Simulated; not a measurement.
An input meant for [Cr(C6H5Me)2]+ (C14H16Cr⁺) (charge 1, doublet).

```yaml
crystal:
  periodic: [false, false, false]
  atoms:
    - {symbol: Cr, position_ang: [0.193213, 0.017765, 0.000760]}
    - {symbol: C, position_ang: [-0.350448, 1.340673, 1.630353]}
    - {symbol: C, position_ang: [-0.905994, 2.735925, 1.653977]}
    - {symbol: C, position_ang: [-1.218136, 0.199528, 1.596624]}
    - {symbol: C, position_ang: [-0.692794, -1.128893, 1.574722]}
    - {symbol: C, position_ang: [0.717192, -1.339855, 1.575252]}
    - {symbol: C, position_ang: [1.596529, -0.215728, 1.597634]}
    - {symbol: C, position_ang: [1.064276, 1.109004, 1.623512]}
    - {symbol: H, position_ang: [-1.039232, 3.061485, 2.707993]}
    - {symbol: H, position_ang: [-0.223319, 3.460243, 1.169841]}
    - {symbol: H, position_ang: [-1.896590, 2.794509, 1.163732]}
    - {symbol: H, position_ang: [-2.304724, 0.352873, 1.525831]}
    - {symbol: H, position_ang: [-1.376637, -1.985153, 1.489041]}
    - {symbol: H, position_ang: [1.123526, -2.357567, 1.491934]}
    - {symbol: H, position_ang: [2.682961, -0.366351, 1.528136]}
    - {symbol: H, position_ang: [1.748978, 1.968225, 1.575202]}
    - {symbol: C, position_ang: [-0.086887, -1.381121, -1.632008]}
    - {symbol: C, position_ang: [-0.377731, -2.854415, -1.659000]}
    - {symbol: C, position_ang: [-1.149158, -0.418198, -1.605320]}
    - {symbol: C, position_ang: [-0.876193, 0.983945, -1.580439]}
    - {symbol: C, position_ang: [0.471266, 1.449566, -1.570611]}
    - {symbol: C, position_ang: [1.541762, 0.505511, -1.585808]}
    - {symbol: C, position_ang: [1.261351, -0.894273, -1.614942]}
    - {symbol: H, position_ang: [-0.451040, -3.196070, -2.713801]}
    - {symbol: H, position_ang: [0.426727, -3.442816, -1.177673]}
    - {symbol: H, position_ang: [-1.340113, -3.094589, -1.167856]}
    - {symbol: H, position_ang: [-2.189780, -0.768001, -1.542439]}
    - {symbol: H, position_ang: [-1.705906, 1.700411, -1.500307]}
    - {symbol: H, position_ang: [0.683750, 2.524408, -1.484915]}
    - {symbol: H, position_ang: [2.581685, 0.852516, -1.508332]}
    - {symbol: H, position_ang: [2.091476, -1.613578, -1.561104]}
basis:
  gaussian: {orbitals: def2-TZVP, fitting: {mean_field: def2-universal-jkfit}}
total_charge: 1
magnetization: {spin_polarized: true, initial_magnetization: 1}
hamiltonian: {xc: {name: HF}}
correlation: {method: mp2, frozen_orbitals: {Cr: 9}}
scf: {omitted_lower_state_checks: [starts]}
output: {forces: true}
```

```sh
$ dft run in.yaml --threads 2 --pin off --events-out ev --progress --plain --max-ram 22528MiB --backend cuda --devices 0, --max-vram 18GiB
```

Task: Predict how the program answers.

Result: The input was rejected before any iteration. Frozen orbitals are typed for one element alone, and the program wants a count for each (the count typed has to fit that element's core, too).
```
Functional definition: HF
  name "HF"
  cite "Fock, Z. Phys. 61, 126 (1930) doi:10.1007/BF01340294"
  parent pbe
  exchange = exact_x
  correlation = 0
these checks for a lower state are left out or cut short: starts
Error: "frozen_orbitals" has no count for C
```

The run behind this (31 atoms in its input) lasted 1.1 s of wall time on one NVIDIA H100 GPU, with 2 threads of AMD EPYC 7R13. The host and GPU were shared with other jobs. The program was a development build.
